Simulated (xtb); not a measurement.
xtb input (GFN2-xTB):

```bash
xtb mol.xyz --gfn 2 --sp --chrg 0 --uhf 2
```
mol.xyz:
```
12

C      2.47236508    -0.14018039     0.40710994
Si     0.96685661    -0.01179819    -0.67946841
O     -0.37662703     0.00455399     0.26549426
Si    -2.00747352     0.07862936     0.35548872
H      2.44759018    -1.05598543     1.00071863
H      2.53272380     0.70836428     1.09122449
H      3.38132109    -0.15293283    -0.19929234
H      1.00768843     1.23410107    -1.48505740
H      0.89182632    -1.16708027    -1.60823081
H     -2.39863184     0.02440098     1.78057366
H     -2.49948826     1.34191038    -0.24371525
H     -2.61556717    -1.06376410    -0.36711915
```

Output:

```
           -------------------------------------------------
          |                Calculation Setup                |
           -------------------------------------------------

           -------------------------------------------------
          |                 G F N 2 - x T B                 |
           -------------------------------------------------

        Reference                      10.1021/acs.jctc.8b01176
      * Hamiltonian:
        H0-scaling (s, p, d)           1.850000    2.230000    2.230000
        zeta-weighting                 0.500000
      * Dispersion:
        s8                             2.700000
        a1                             0.520000
        a2                             5.000000
        s9                             5.000000
      * Repulsion:
        kExp                           1.500000    1.000000
        rExp                           1.000000
      * Coulomb:
        alpha                          2.000000
        third order                    shell-resolved
        anisotropic                    true
        a3                             3.000000
        a5                             4.000000
        cn-shift                       1.200000
        cn-exp                         4.000000
        max-rad                        5.000000

          ...................................................
          :                      SETUP                      :
          :.................................................:
          :  # basis functions                  36          :
          :  # atomic orbitals                  34          :
          :  # shells                           18          :
          :  # electrons                        26          :
          :  max. iterations                   250          :
          :  Hamiltonian                  GFN2-xTB          :
          :  restarted?                      false          :
          :  GBSA solvation                  false          :
          :  PC potential                    false          :
          :  electronic temp.          300.0000000     K    :
          :  accuracy                    1.0000000          :
          :  -> integral cutoff          0.2500000E+02      :
          :  -> integral neglect         0.1000000E-07      :
          :  -> SCF convergence          0.1000000E-05 Eh   :
          :  -> wf. convergence          0.1000000E-03 e    :
          :  Broyden damping             0.4000000          :
          :  net charge                          0          :
          :  unpaired electrons                  2          :
          ...................................................

 iter      E             dE          RMSdq      gap      omega  full diag
   1    -13.5723888 -0.135724E+02  0.828E+00    0.59       0.0  T
   2    -13.3735646  0.198824E+00  0.864E+00    0.39       1.0  T
   3    -13.6540358 -0.280471E+00  0.382E+00    0.52       1.0  T
   4    -13.6573576 -0.332174E-02  0.391E+00    0.72       1.0  T
   5    -13.7254664 -0.681089E-01  0.251E+00    0.62       1.0  T
   6    -13.6575442  0.679223E-01  0.280E+00    0.69       1.0  T
   7    -13.7491464 -0.916023E-01  0.147E+00    0.64       1.0  T
   8    -13.7296950  0.194515E-01  0.182E+00    0.60       1.0  T
   9    -13.7469973 -0.173023E-01  0.885E-01    0.58       1.0  T
  10    -13.7549965 -0.799924E-02  0.394E-01    0.60       1.0  T
  11    -13.7566582 -0.166170E-02  0.179E-01    0.59       1.0  T
  12    -13.7567901 -0.131878E-03  0.145E-01    0.59       1.0  T
  13    -13.7565978  0.192258E-03  0.131E-01    0.59       1.0  T
  14    -13.7568649 -0.267034E-03  0.414E-02    0.59       1.0  T
  15    -13.7568406  0.242848E-04  0.420E-02    0.59       1.0  T
  16    -13.7568294  0.111851E-04  0.473E-02    0.59       1.0  T
  17    -13.7568602 -0.307884E-04  0.210E-02    0.59       1.4  T
  18    -13.7568637 -0.355977E-05  0.140E-02    0.59       2.1  T
  19    -13.7568668 -0.309470E-05  0.275E-03    0.59      10.5  T
  20    -13.7568669 -0.971745E-07  0.120E-03    0.59      24.0  T
  21    -13.7568669 -0.282919E-08  0.121E-03    0.59      23.8  T
  22    -13.7568669  0.104006E-09  0.968E-04    0.59      29.8  T
  23    -13.7568669 -0.103656E-07  0.208E-04    0.59     138.8  T

   *** convergence criteria satisfied after 23 iterations ***

         #    Occupation            Energy/Eh            Energy/eV
      -------------------------------------------------------------
         1        2.0000           -0.7530937             -20.4927
       ...           ...                  ...                  ...
         8        2.0000           -0.4748835             -12.9222
         9        2.0000           -0.4720197             -12.8443
        10        2.0000           -0.4149035             -11.2901
        11        1.9999           -0.4104913             -11.1700
        12        1.7167           -0.4028684             -10.9626
        13        1.2835           -0.4011057             -10.9146
        14        1.0000           -0.1739490              -4.7334 (HOMO)
        15        0.0000           -0.1523362              -4.1453 (LUMO)
        16                         -0.1434739              -3.9041
        17                         -0.1331530              -3.6233
        18                         -0.1213168              -3.3012
        19                         -0.1152979              -3.1374
       ...                                ...                  ...
        34                          0.8514903              23.1702
      -------------------------------------------------------------
                  HL-Gap            0.0216128 Eh            0.5881 eV
             Fermi-level           -0.2825647 Eh           -7.6890 eV

 transition dipole moment (au) for excitation:          13          14
     X       Y       Z
   0.0288  -0.0002  -0.0237  total (au/Debye):    0.037   0.095
 dE (eV)             :    6.181
 oscillator strength :  0.29814E-03

 SCC (total)                   0 d,  0 h,  0 min,  0.008 sec
 SCC setup                      ...        0 min,  0.000 sec (  0.956%)
 Dispersion                     ...        0 min,  0.000 sec (  0.583%)
 classical contributions        ...        0 min,  0.000 sec (  0.200%)
 integral evaluation            ...        0 min,  0.001 sec ( 10.245%)
 iterations                     ...        0 min,  0.004 sec ( 55.554%)
 molecular gradient             ...        0 min,  0.002 sec ( 19.887%)
 printout                       ...        0 min,  0.001 sec ( 12.498%)

         :::::::::::::::::::::::::::::::::::::::::::::::::::::
         ::                     SUMMARY                     ::
         :::::::::::::::::::::::::::::::::::::::::::::::::::::
         :: total energy             -13.627707788355 Eh    ::
         :: gradient norm              0.068499511210 Eh/a0 ::
         :: HOMO-LUMO gap              0.588113412962 eV    ::
         ::.................................................::
         :: SCC energy               -13.756859592381 Eh    ::
         :: -> isotropic ES            0.033367507087 Eh    ::
         :: -> anisotropic ES          0.005416120733 Eh    ::
         :: -> anisotropic XC          0.001425459674 Eh    ::
         :: -> dispersion             -0.006488633275 Eh    ::
         :: repulsion energy           0.129151804026 Eh    ::
         :: add. restraining           0.000000000000 Eh    ::
         :: total charge               0.000000000008 e     ::
         :::::::::::::::::::::::::::::::::::::::::::::::::::::

           -------------------------------------------------
          |                Property Printout                |
           -------------------------------------------------

    * Orbital Energies and Occupations

         #    Occupation            Energy/Eh            Energy/eV
      -------------------------------------------------------------
         1        2.0000           -0.7530937             -20.4927
         2        2.0000           -0.7116450             -19.3648
         3        2.0000           -0.5953109             -16.1992
         4        2.0000           -0.5637334             -15.3400
         5        2.0000           -0.4866652             -13.2428
         6        2.0000           -0.4847613             -13.1910
         7        2.0000           -0.4751500             -12.9295
         8        2.0000           -0.4748835             -12.9222
         9        2.0000           -0.4720197             -12.8443
        10        2.0000           -0.4149035             -11.2901
        11        1.9999           -0.4104913             -11.1700
        12        1.7167           -0.4028684             -10.9626
        13        1.2835           -0.4011057             -10.9146
        14        1.0000           -0.1739490              -4.7334 (HOMO)
        15        0.0000           -0.1523362              -4.1453 (LUMO)
        16                         -0.1434739              -3.9041
        17                         -0.1331530              -3.6233
        18                         -0.1213168              -3.3012
        19                         -0.1152979              -3.1374
        20                         -0.0380877              -1.0364
        21                         -0.0311329              -0.8472
        22                          0.0543642               1.4793
        23                          0.0553545               1.5063
        24                          0.1528837               4.1602
        25                          0.2110594               5.7432
       ...                                ...                  ...
        34                          0.8514903              23.1702
      -------------------------------------------------------------
                  HL-Gap            0.0216128 Eh            0.5881 eV
             Fermi-level           -0.2825647 Eh           -7.6890 eV

     #   Z          covCN         q      C6AA      α(0)
     1   6 C        3.652    -0.152    23.787     7.004
     2  14 Si       3.546     0.417   101.235    19.386
     3   8 O        1.539    -0.403    20.989     6.180
     4  14 Si       3.582     0.374   101.583    19.376
     5   1 H        0.924     0.032     2.564     2.504
     6   1 H        0.924     0.032     2.564     2.504
     7   1 H        0.924     0.018     2.768     2.602
     8   1 H        0.912    -0.068     4.557     3.339
     9   1 H        0.912    -0.068     4.557     3.339
    10   1 H        0.914    -0.048     4.035     3.142
    11   1 H        0.913    -0.067     4.536     3.331
    12   1 H        0.913    -0.067     4.536     3.331

 Mol. C6AA /au·bohr⁶  :       1986.993591
 Mol. C8AA /au·bohr⁸  :      71946.075287
 Mol. α(0) /au        :         76.038797

Wiberg/Mayer (AO) data.
largest (>0.10) Wiberg bond orders for each atom

 ---------------------------------------------------------------------------
     #   Z sym  total        # sym  WBO       # sym  WBO       # sym  WBO
 ---------------------------------------------------------------------------
     1   6 C    3.849 --     7 H    1.007     5 H    0.997     6 H    0.997
                             2 Si   0.665
     2  14 Si   3.806 --     3 O    1.089     8 H    0.797     9 H    0.797
                             1 C    0.665     4 Si   0.428
     3   8 O    2.335 --     2 Si   1.089     4 Si   1.048
     4  14 Si   3.834 --     3 O    1.048    10 H    0.766    11 H    0.764
                            12 H    0.764     2 Si   0.428
     5   1 H    0.995 --     1 C    0.997
     6   1 H    0.995 --     1 C    0.997
     7   1 H    0.994 --     1 C    1.007
     8   1 H    0.929 --     2 Si   0.797
     9   1 H    0.929 --     2 Si   0.797
    10   1 H    0.924 --     4 Si   0.766
    11   1 H    0.876 --     4 Si   0.764
    12   1 H    0.876 --     4 Si   0.764
Note: The following floating-point exceptions are signalling: IEEE_UNDERFLOW_FLAG IEEE_DENORMAL
normal termination of xtb
 ---------------------------------------------------------------------------

Topologies differ in total number of bonds
Writing topology from bond orders to xtbtopo.mol

molecular dipole:
                 x           y           z       tot (Debye)
 q only:       -0.049       0.011      -0.172
   full:        0.503      -0.030       0.121       1.318
molecular quadrupole (traceless):
                xx          xy          yy          xz          yz          zz
 q only:        1.855      -0.092      -1.219      -1.095       0.023      -0.636
  q+dip:       -3.151       0.153       2.353       2.208      -0.026       0.798
   full:       -1.245      -0.060       0.805       3.083      -0.131       0.440

           -------------------------------------------------
          | TOTAL ENERGY              -13.627707788355 Eh   |
          | GRADIENT NORM               0.068499511210 Eh/α |
          | HOMO-LUMO GAP               0.588113412962 eV   |
           -------------------------------------------------

------------------------------------------------------------------------
------------------------------------------------------------------------
 total:
 SCF:
```
